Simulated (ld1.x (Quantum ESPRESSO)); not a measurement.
# actinium, PAW: configuration errors across variants

ld1.x (Quantum ESPRESSO) 7.5 input, shortened:

```
&input
   title='Ac', zed=89., rel=1, dft='BLYP', iswitch=3,
   config='[Rn] 5f-2 6d2 7s1 7p0'
 /
 &inputp
   pseudotype=3, lpaw=.true., tm=.true., lloc=-1, rcloc=2.45,
   nlcc=.true., new_core_ps=.true., rcore=1.85,
   which_augfun='BESSEL', rmatch_augfun=2.35
 /
7
6S  1  0   2.00   0.00  2.50  2.95  0.0
7S  2  0   1.00   0.00  2.50  2.95  0.0
6P  2  1   6.00   0.00  2.55  3.25  0.0
7P  3  1   0.00   0.00  2.55  3.25  0.0
6D  3  2   2.00   0.00  3.85  4.25  0.0
6D  3  2   0.00   2.05  3.85  4.25  0.0
5F  4  3  -2.00   0.10  3.75  4.55  0.0
 &test
   configts(1)='6s2 6p6 6d2 7s1 7p0'
 /
```

All-electron excitation energies from the reference (eV): (1) 6s2 6p6 6d1 7s2 7p0 -1.776; (2) 6s2 6p6 6d1 7s1 7p0 4.375; (3) 6s2 6p6 6d1 7s0 7p0 15.663; (4) 6s2 6p6 6d1 7s0 7p2 4.154.

The overlap operator is not positive definite (basis up to 400 Ry) in “base”, “waves 6s (bound): rcut 1.82, rcutus 1.92 bohr; 7s (bound): rcut 1.82, rcutus 1.92 bohr”, “waves 6s (bound): rcut 2.46, rcutus 2.60 bohr; 7s (bound): rcut 2.46, rcutus 2.60 bohr”, “waves 6s (bound): rcut 2.50, rcutus 3.52 bohr; 7s (bound): rcut 2.50, rcutus 3.52 bohr”, “waves 6s (bound): rcut 2.50, rcutus 3.88 bohr; 7s (bound): rcut 2.50, rcutus 3.88 bohr”, “waves 6s (bound): rcut 2.50, rcutus 4.34 bohr; 7s (bound): rcut 2.50, rcutus 4.34 bohr”. Such files are unfit for use, however small their errors in these radial tests.

Tests that are not counted but printed errors over 1 eV. “waves 6s (bound): rcut 2.50, rcutus 3.52 bohr; 7s (bound): rcut 2.50, rcutus 3.52 bohr”: 6s2 6p6 6d1 7s2 7p0 (solver errors, printed error -569 eV). “waves 6s (bound): rcut 2.50, rcutus 3.88 bohr; 7s (bound): rcut 2.50, rcutus 3.88 bohr”: 6s2 6p6 6d1 7s2 7p0 (solver errors, printed error -569 eV).

Errors AE − PS in meV (a dash: test not solved or not reliable):

```tsv
change	(1)	(2)	(3)	(4)	bound ghosts
base	+15	+3.6	+7.3	+8.8	not determined (overlap not positive)
waves 6s (bound): rcut 1.82, rcutus 1.92 bohr; 7s (bound): rcut 1.82, rcutus 1.92 bohr	+5.5	+3.8	+6.1	+9.9	not determined (overlap not positive)
waves 6s (bound): rcut 2.46, rcutus 2.60 bohr; 7s (bound): rcut 2.46, rcutus 2.60 bohr	+7.7	+3.0	+6.6	+8.6	not determined (overlap not positive)
waves 6s (bound): rcut 2.50, rcutus 3.52 bohr; 7s (bound): rcut 2.50, rcutus 3.52 bohr	–	–	–	–	not determined (overlap not positive)
waves 6s (bound): rcut 2.50, rcutus 3.88 bohr; 7s (bound): rcut 2.50, rcutus 3.88 bohr	–	–	–	–	not determined (overlap not positive)
waves 6s (bound): rcut 2.50, rcutus 4.34 bohr; 7s (bound): rcut 2.50, rcutus 4.34 bohr	–	–	–	–	not determined (overlap not positive)
```

Give the same row for: waves 6s (bound): rcut 2.50, rcutus 3.04 bohr; 7s (bound): rcut 2.50, rcutus 3.04 bohr.

+17, +3.8, +7.3, +8.7; bound ghosts: not determined (overlap not positive). Its overlap operator is not positive definite in a basis up to 400 Ry (lowest eigenvalue p -0.12), so the file is unfit for use: the generalised eigenproblem breaks down once the basis is large enough, and its test numbers describe a broken file.

Timing: 7 timed runs behind this took 3.2 to 10 s of wall time each (median 5.8 s), on one thread (processor not recorded).
